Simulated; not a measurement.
One change: `[SiH3][CH2][AlH][SiH3]` becomes `[SiH3][AlH][CH2]CCl`.

PBE0-D4/def2-TZVP geometries, multiplicity 1. Each molecule was computed in one conformer, which needn't be the lowest.

| property | `[SiH3][CH2][AlH][SiH3]` |
| --- | --- |
| size of the dipole moment (PBE/def2-TZVPP) / D | 0.71 |
| HOMO energy (B3LYP/def2-TZVPP) / eV | -7.20 |
| HOMO–LUMO gap (ωB97M-V/def2-TZVPP) / eV | 9.10 |
| LUMO energy (B3LYP/def2-TZVPP) / eV | -2.08 |
| size of the dipole moment (ωB97M-V/def2-TZVPP) / D | 0.65 |
| HOMO energy (PBE0/def2-TZVPP) / eV | -7.39 |

(1) What does the change do to each property? (Best estimate.)

## Answers

(1) The calculation gave: 
| property | `[SiH3][AlH][CH2]CCl` | shift |
| --- | --- | --- |
| size of the dipole moment (PBE/def2-TZVPP) / D | 1.70 | 0.99 |
| HOMO energy (B3LYP/def2-TZVPP) / eV | -7.35 | -0.15 |
| HOMO–LUMO gap (ωB97M-V/def2-TZVPP) / eV | 9.14 | 0.04 |
| LUMO energy (B3LYP/def2-TZVPP) / eV | -2.24 | -0.16 |
| size of the dipole moment (ωB97M-V/def2-TZVPP) / D | 1.79 | 1.14 |
| HOMO energy (PBE0/def2-TZVPP) / eV | -7.56 | -0.17 |

Dipoles are sizes alone; their direction can turn.

B3LYP here is the variant with VWN-RPA as its local correlation; programs differ in this.

Wall-clock times of runs on species here (13 atoms): PBE0-D4/def2-TZVPP single point (2 runs), 4.9 to 6 s each; wB97M-V/def2-TZVPP single point (2 runs), 18 to 23 s each; PBE0-D4/def2-TZVP relaxation (2 runs), 36 s each. They ran on 4 threads of Arm Neoverse N1 or Arm Neoverse V1. The hosts were shared, so the times are rough. The program was a development build.
